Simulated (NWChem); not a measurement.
System: C₂H₉AlS; SMILES of its parts S.[CH3][AlH][CH3]

Here is an NWChem input.

```
start job
memory heap 200 mb stack 900 mb global 1100 mb
geometry units angstroms noautosym nocenter noautoz
  Al    -0.033003    -0.752148     0.520541
  H     -0.022684    -0.598248     2.120308
  C      1.628451    -1.310591    -0.386062
  H      1.766852    -2.401003    -0.274211
  H      2.528886    -0.837798     0.040359
  H      1.622332    -1.108994    -1.470902
  C     -1.776000    -1.068358    -0.358294
  H     -2.067729    -2.128101    -0.245151
  H     -1.756610    -0.868124    -1.443668
  H     -2.598115    -0.476382     0.079197
  S      0.172667     1.829452     0.132126
  H     -0.264585     1.894730    -1.145682
  H     -1.035041     2.167259     0.635632
end
basis spherical
  Al library 6-31g*
  H library 6-31g*
  C library 6-31g*
  S library 6-31g*
end
dft
  xc hfexch
  iterations 150
end
property
  shielding
end
task dft property
```

NWChem printed, in part:

```
             Northwest Computational Chemistry Package (NWChem) 7.3.0
             --------------------------------------------------------

                             Geometry "geometry" -> ""
                             -------------------------

 Output coordinates in angstroms (scale by  1.889725989 to convert to a.u.)

  No.       Tag          Charge          X              Y              Z
 ---- ---------------- ---------- -------------- -------------- --------------
    1 Al                  13.0000    -0.03300300    -0.75214800     0.52054100
    2 H                    1.0000    -0.02268400    -0.59824800     2.12030800
    3 C                    6.0000     1.62845100    -1.31059100    -0.38606200
    4 H                    1.0000     1.76685200    -2.40100300    -0.27421100
    5 H                    1.0000     2.52888600    -0.83779800     0.04035900
    6 H                    1.0000     1.62233200    -1.10899400    -1.47090200
    7 C                    6.0000    -1.77600000    -1.06835800    -0.35829400
    8 H                    1.0000    -2.06772900    -2.12810100    -0.24515100
    9 H                    1.0000    -1.75661000    -0.86812400    -1.44366800
   10 H                    1.0000    -2.59811500    -0.47638200     0.07919700
   11 S                   16.0000     0.17266700     1.82945200     0.13212600
   12 H                    1.0000    -0.26458500     1.89473000    -1.14568200
   13 H                    1.0000    -1.03504100     2.16725900     0.63563200

 Effective nuclear repulsion energy (a.u.)     204.7565070093

  xc_inp: hfexch multiplicative factor not found.
                              NWChem Property Module
                              ----------------------

  itol2e modified to match energy
  convergence criterion.

                                 NWChem DFT Module
                                 -----------------

 Summary of "ao basis" -> "ao basis" (spherical)
 ------------------------------------------------------------------------------
       Tag                 Description            Shells   Functions and Types
 ---------------- ------------------------------  ------  ---------------------
 Al                          6-31g*                  8       18   4s3p1d
 H                           6-31g*                  2        2   2s
 C                           6-31g*                  6       14   3s2p1d
 S                           6-31g*                  8       18   4s3p1d

[...]

          -----------------------------------------
          Chemical Shielding Tensors (GIAO, in ppm)
          -----------------------------------------

                                NWChem CPHF Module
                                ------------------

  scftype          =     RHF
  nclosed          =       25
  nopen            =        0
  variables        =     1425
  # of vectors     =        3
  tolerance        = 0.10D-03
  level shift      = 0.00D+00
  max iterations   =       50
  max subspace     =       30

 SCF residual:    4.4455930722134271E-005

Iterative solution of linear equations
  No. of variables     1425
  No. of equations        3
  Maximum subspace       30
        Iterations       50
       Convergence  1.0D-04

   iter   nsub   residual    time
   ----  ------  --------  ---------
     1      3    1.04D+00      40.6
     2      6    1.46D-01      44.2
     3      9    3.55D-02      47.9
     4     12    6.08D-03      51.4
     5     15    9.46D-04      55.0
     6     18    1.75D-04      58.6
     7     21    2.67D-05      62.2

      Atom:    1  Al
        Diamagnetic
    794.6973      0.2753     -0.1054
      0.2753    799.7752     -1.1555
     -0.1054     -1.1555    790.2400

        Paramagnetic
   -281.1646     -5.5288     -0.5970
     -5.5288   -351.7212      2.2258
     -0.5970      2.2258   -345.0839

        Total Shielding Tensor
    513.5327     -5.2535     -0.7024
     -5.2535    448.0540      1.0703
     -0.7024      1.0703    445.1561

           isotropic =     468.9143
          anisotropy =      67.5694

          Principal Components and Axis System
                 1           2           3
              513.9605    447.9942    444.7881

      1         0.9968      0.0789     -0.0159
      2        -0.0796      0.9391     -0.3344
      3        -0.0114      0.3346      0.9423

      Atom:    2  H
        Diamagnetic
     24.5201      0.0641      0.0068
      0.0641     26.2938     -0.6758
      0.0068     -0.6758     35.5084

        Paramagnetic
      0.1300     -0.0663      0.1211
     -0.0663     -0.5284      0.1262
      0.1211      0.1262     -3.2020

        Total Shielding Tensor
     24.6501     -0.0022      0.1279
     -0.0022     25.7654     -0.5496
      0.1279     -0.5496     32.3064

           isotropic =      27.5740
          anisotropy =       7.1706

          Principal Components and Axis System
                 1           2           3
               32.3544     25.7196     24.6479

      1         0.0166      0.0078      0.9998
      2        -0.0831      0.9965     -0.0064
      3         0.9964      0.0830     -0.0172

      Atom:    3  C
        Diamagnetic
    253.7019     -3.4624     -3.6693
     -3.4624    248.2124      1.5062
     -3.6693      1.5062    247.2702

        Paramagnetic
    -47.6009      5.5953      5.3008
      5.5953    -39.5979     -2.5279
      5.3008     -2.5279    -42.3539

        Total Shielding Tensor
    206.1010      2.1330      1.6315
      2.1330    208.6145     -1.0217
      1.6315     -1.0217    204.9163

           isotropic =     206.5439
          anisotropy =       4.9363

          Principal Components and Axis System
                 1           2           3
              209.8348    206.8218    202.9752

      1         0.4898      0.6203      0.6126
      2         0.8716     -0.3334     -0.3593
      3        -0.0186      0.7099     -0.7040

      Atom:    4  H
        Diamagnetic
     26.9557     -4.3930     -0.7353
     -4.3930     39.4796     -0.4438
     -0.7353     -0.4438     23.8777

[...]
```

Level: Hartree-Fock/6-31G* (spherical d), GIAO. Coordinates come from a PBE0/def2-SVP optimisation. Not confirmed as a minimum by frequencies. The printed shielding anisotropy is the first printed principal value minus the mean of the other two.
